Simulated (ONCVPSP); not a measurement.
Plane-wave convergence, ONCV potential for praseodymium (Pr)

ONCVPSP 4.0.1 input, shortened (lines: element, Z, core and valence counts, functional; n l f; lmax; l rc ep ncon nbas qcut; lloc lpopt rc5 dvloc0; l nproj debl; icmod fcfact rcfact), PBEsol, scalar-relativistic:

```
  Pr 59.00   10    4  -116133      upf
    1    0    2.00
    2    0    2.00
    2    1    6.00
    3    0    2.00
    3    1    6.00
    3    2   10.00
    4    0    2.00
    4    1    6.00
    4    2   10.00
    5    0    2.00
    4    3    3.00
    5    1    6.00
    6    0    1.75
    6    1    0.25
    3
    0    3.95    0.00    4    9    1.70
    1    3.30    0.00    3    7    3.50
    2    3.85    0.08    3    7    2.70
    3    1.70    0.00    3    8    9.10
    3    5    1.70    0.00
    0    3    2.10
    1    2    3.90
    2    1    3.00
    3    0    1.60
    0    0.00    0.00
```

In the d channel the program set the typed energies aside and used -0.083 Ha.

Problem. For each optimised wave give the share of its norm inside rc, the residual kinetic energy above qcut (Ha) and the cutoffs (Ha) for errors of 10, 1, 0.1 and 0.01 mHa per electron.

Solution.

```
         wave  norm inside rc  residual KE  10 mHa  1 mHa  0.1 mHa     0.01 mHa
           6s           0.409      4.8e-04     0.6    1.4      4.8         13.9
s projector 2           0.249      3.0e-01    12.4   19.3     23.8         32.6
s projector 3           0.177      1.0e+00     8.4   13.6     20.4         24.2
           5p           0.978      1.3e-05     3.6    4.6      5.4          6.8
           6p           0.067      4.6e-06     2.5    3.9      4.9          5.8
d projector 1           0.713      6.1e-04     2.6    3.8     11.0         21.7
           4f           0.816      1.3e-04    32.2   36.8     51.4  not reached
```

The occupied waves need 37 Ha and 51 Ha for 1 and 0.1 mHa. Note: ghosts flagged at negative energy: s at -152.8 eV, p at -13.2 eV; GHOST(+) flagged for s at 69.7 eV. A true bound ghost makes a file unfit for plane-wave use. Tests left out (the all-electron energies of this program are off by 10 to 40 meV for near-neutral 4f atoms).

Time and hardware: the ONCVPSP run behind this took 4.9 s of wall time on one thread (processor not recorded).
